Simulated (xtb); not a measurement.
The xtb input:
```
$ xtb mol.xyz --gfn 1 --chrg 1 --ohess --json

# file mol.xyz
23

C      3.63629044     0.60895657     0.75535384
Si     2.01947373     0.02387259    -0.01547822
C      2.23984704    -1.10440938    -1.51822069
Se     0.13599194     0.65166700     0.85398131
Si    -1.92275915    -0.34279573    -0.41222700
C     -1.78464750     0.51553423    -2.10163194
C     -1.54811273    -2.20576155    -0.37175647
C     -3.27290852     0.28444337     0.75797851
H      3.45231706     1.16010401     1.67493765
H      4.28852525    -0.23057797     0.98996723
H      4.17728799     1.26576157     0.07635533
H      1.34882471    -1.13708736    -2.13998063
H      3.06890730    -0.77209312    -2.14003650
H      2.46129837    -2.12213480    -1.20308861
H     -0.93064621     0.16988368    -2.67846420
H     -1.69373062     1.59287504    -1.98683539
H     -2.67414542     0.32569972    -2.69545412
H     -1.31388989    -2.53819601     0.63649348
H     -2.41426382    -2.76967874    -0.70589163
H     -0.71627181    -2.47878887    -1.01569838
H     -4.26368870     0.00721790     0.40788299
H     -3.14800329    -0.12607354     1.75783402
H     -3.24306317     1.36875500     0.84414770
```

Question: Give the HOMO-LUMO gap at the level GFN1-xTB run with xtb.

Answer: 4.16 eV

Question: Predict the harmonic frequencies (imaginary ones negative) from GFN1-xTB.

Answer: 23, 30, 47, 60, 66, 127, 129, 132, 144, 145, 152, 170, 177, 179, 191, 198, 317, 456, 607, 609, 625, 645, 647, 651, 653, 699, 705, 707, 719, 744, 748, 754, 761, 1292, 1296, 1324, 1328, 1329, 1396, 1398, 1402, 1404, 1423, 1424, 1428, 1430, 1431, 1434, 2948, 2952, 2958, 2961, 2962, 2977, 2984, 2988, 2992, 2992, 2994, 2995, 2996, 3000, 3002 cm⁻¹

Question: Estimate the zero-point energy that GFN1-xTB returns for this input.

Answer: 112.2 kcal/mol

Question: Predict the total energy at the end of the optimisation from GFN1-xTB.

Answer: -25.3510 Eh
